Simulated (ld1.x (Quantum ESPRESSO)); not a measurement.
**rubidium (Rb): PAW pseudisation with BLYP, scalar-relativistic reference atom.**

| Item | Value |
| --- | --- |
| Element | Rb |
| Generator | ld1.x (Quantum ESPRESSO) 7.5 |
| Type | PAW |
| Functional | BLYP |
| Relativity | scalar-relativistic |
| Frozen core | [Ar] 3d10 4s2 |
| Valence charge | 7 |
| Reference configuration | 4p6 5s0.75 5p0.25 |
| Partial waves | 5s (bound): rcut 2.65, rcutus 3.15 bohr; 5s channel at 1 Ry: rcut 2.65, rcutus 3.15 bohr; 4p (bound): rcut 2.75, rcutus 3.20 bohr; 5p (bound): rcut 2.75, rcutus 3.20 bohr; 4d channel at 0.35 Ry: rcut 2.75, rcutus 3.10 bohr |
| Local potential | all-electron potential smoothed inside 3.10 bohr (lloc = -2) |
| Core correction | Bessel-smoothed model core, default radius (core density twice the valence density) |
| Augmentation charge | PSQ, inside the norm-conserving radii |

All-electron outer shells of the reference configuration (BLYP, scalar-relativistic, ld1.x):

```csv
shell,level (eV),outermost node (bohr),outermost maximum (bohr)
4s,-32.05,0.62,1.25
4p,-16.08,0.64,1.42
5s,-2.37,1.79,4.16
5p,-0.80,2.20,6.21
```

**Question.** Does this generation succeed?

**Answer.** No. ld1.x (Quantum ESPRESSO) 7.5 stopped with "new_paw_hamiltonian: negative rho": the pseudo-density turned negative during the self-consistent test, most likely because a state had been found with a wrong node count and its wave set to zero before. Before that it printed "Warning: n=1, l=0 expected 0 nodes, found 1".

Time and hardware: the run behind this lasted 0.43 s of wall time on one thread (processor not recorded).
